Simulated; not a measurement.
Reactions of Cl2H4O2Si2, SMILES `O[SiH2]O[SiH](Cl)Cl`.

Program: an electronic-structure code. Geometries: PBE0-D4/def2-TZVP. ΔE: electronic, gas phase. CCSD(T)/CBS adds triple-zeta CCSD(T) − MP2 to the extrapolated MP2 energy (def2 sets, frozen cores). This one scheme is used for every species. For Ga, Ge outer-core shells are correlated without core-valence functions, which leaves a few kJ/mol of doubt a bond. Scalar relativity is left out up to krypton. Each species was taken in one conformer, which may not be the lowest.

| reaction | CCSD(T)/CBS(def2) (kJ/mol) |
| --- | --- |
| `O[SiH2]O[SiH](Cl)Cl` + H₂ → `O[SiH2]O[SiH2]Cl` + HCl | 86 |
| `O[SiH2]O[SiH](Cl)Cl` + `FBN[SiH3]` → `O[SiH2]O[Si](F)(Cl)Cl` + `BN[SiH3]` | ? |
| `O[SiH2]O[SiH](Cl)Cl` + `[F][GeH2][SiH2]Cl` → `O[SiH2][GeH2][F]` + `Cl[SiH2]O[SiH](Cl)Cl` | ? |
| `O[SiH2]O[SiH](Cl)Cl` + `[NH2][GaH][SiH2]O` → `O[SiH2][SiH](Cl)Cl` + `[NH2][GaH][O][SiH2]O` | 60 |
| `O[SiH2]O[SiH](Cl)Cl` + HCl → `Cl[SiH2]O[SiH](Cl)Cl` + H₂O | 4 |
| `O[SiH2]O[SiH](Cl)Cl` + `[AlH2][CH2][SiH3]` → `[SiH3]C[SiH](Cl)Cl` + `O[SiH2][O][AlH2]` | -42 |
| `O[SiH2]O[SiH](Cl)Cl` + `O[SiH](O)S` → `O[SiH2]S[SiH](O)O` + `O[SiH](Cl)Cl` | 47 |
| `O[SiH2]O[SiH](Cl)Cl` + `[OH][GaH2]` → `O[SiH2][GaH][OH]` + `O[SiH](Cl)Cl` | 116 |
| `O[SiH2]O[SiH](Cl)Cl` → `O[SiH](O)[SiH](Cl)Cl` | ? |
| `O[SiH2]O[SiH](Cl)Cl` → `Cl[Si]Cl` + `O[SiH2]O` | 275 |

Q: Fill in the missing values. (Best estimate.)

A: The calculation gave: `O[SiH2]O[SiH](Cl)Cl` + `FBN[SiH3]` → `O[SiH2]O[Si](F)(Cl)Cl` + `BN[SiH3]`: -7.5 kJ/mol; `O[SiH2]O[SiH](Cl)Cl` + `[F][GeH2][SiH2]Cl` → `O[SiH2][GeH2][F]` + `Cl[SiH2]O[SiH](Cl)Cl`: +12.4 kJ/mol; `O[SiH2]O[SiH](Cl)Cl` → `O[SiH](O)[SiH](Cl)Cl`: +138.6 kJ/mol.

Largest T1 diagnostic: 0.015, for `[OH][GaH2]`.

Wall times of runs on species here (2 to 12 atoms): PBE0-D4/def2-TZVP relaxation (25 runs), 0.15 to 86 s each on 2 to 4 threads, plus one NVIDIA H100 GPU for 6 of the runs; PBE0-D4/def2-TZVP vibrational analysis (16 runs), 0.15 s to 4 min each on 2 to 4 threads, plus one NVIDIA H100 GPU for one of the runs. They ran on various AMD EPYC, Arm Neoverse and Intel Xeon processors (where recorded). Some hosts and some GPUs were shared with other jobs. The program was a development build.
